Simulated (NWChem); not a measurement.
```csv
,SMILES,formula,geometry optimised at
A,[SiH]Br,"SiHBr, singlet",PBE-D3(BJ)/def2-SVP
B,[F][Sn][F],"SnF2, singlet",PBE0/def2-SVP
C,C[Si@H](F)CF,C2H6F2Si,PBE0/def2-SVP
D,C[Si]S,"CH4SSi, singlet",B3LYP/6-31G* (spherical d)
```

Rank by lowest singlet excitation energy, lowest first, as NWChem gives it at B3LYP/def2-SVP, TDA; def2 core potentials past Kr. Flexible species stand in one conformer each, which need not be the lowest.

A (2.64 eV), D (3.37 eV), B (4.90 eV), C (7.86 eV)
